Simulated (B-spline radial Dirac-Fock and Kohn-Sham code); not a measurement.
## Atomic livermorium: differential elastic cross section for electrons at 2.1 keV

Calculated with a radial B-spline solver, using relativistic (Dirac) partial waves in the static field of the Dirac-Fock atom with Furness-McCarthy exchange, without polarisation or absorption potentials.

Input of the calculation (task.json; shells as n, l, electrons):

```json
{"items": [{
  "Z": 116,
  "q": 0,
  "cfg": [[1, 0, 2], [2, 0, 2], [2, 1, 6], [3, 0, 2], [3, 1, 6], [3, 2, 10], [4, 0, 2], [4, 1, 6], [4, 2, 10], [4, 3, 14], [5, 0, 2], [5, 1, 6], [5, 2, 10], [5, 3, 14], [6, 0, 2], [6, 1, 6], [6, 2, 10], [7, 0, 2], [7, 1, 4]],
  "A": 293,
  "rrms": 6.1226,
  "do": "elastic",
  "energies": [[2100.0, 0]],
  "theta": [0, 0.5, 1, 2, 4, 8, 12, 16, 24, 32, 45, 60, 75, 90, 105, 120, 135, 150, 165, 180]
}]}
```

Command: `python xray2_run.py task.json out`

```csv
θ (°),dσ/dΩ (Å²/sr),Sherman function
0,90.1,0.000
0.5,88.4,0.000
1,83.6,0.000
2,67.8,0.000
4,34.3,0.001
8,7.39,0.002
12,2.21,0.000
16,0.969,-0.012
24,0.329,-0.032
32,0.163,0.034
45,0.0727,0.130
60,0.0252,-0.317
75,0.0342,-0.001
90,0.0243,0.400
105,0.00263,-0.794
120,0.0398,-0.229
135,0.0323,-0.061
150,0.00395,-0.229
165,0.129,-0.038
180,0.243,0.000
```

The total elastic cross section is 2.73 Å², the first transport cross section 0.452 Å² and the second, weighted with (3/2) sin²θ, 0.465 Å². The mean deflection is ⟨1 − cos θ⟩ = 0.166, and 6.6 % of the collisions scatter beyond 90°.

On this grid of angles the cross section has minima near 60°, 105°, 150°.

Phase shifts modulo π (rad) for κ = −1 to −5: -0.107, 0.454, 1.540, -0.423, 0.991.
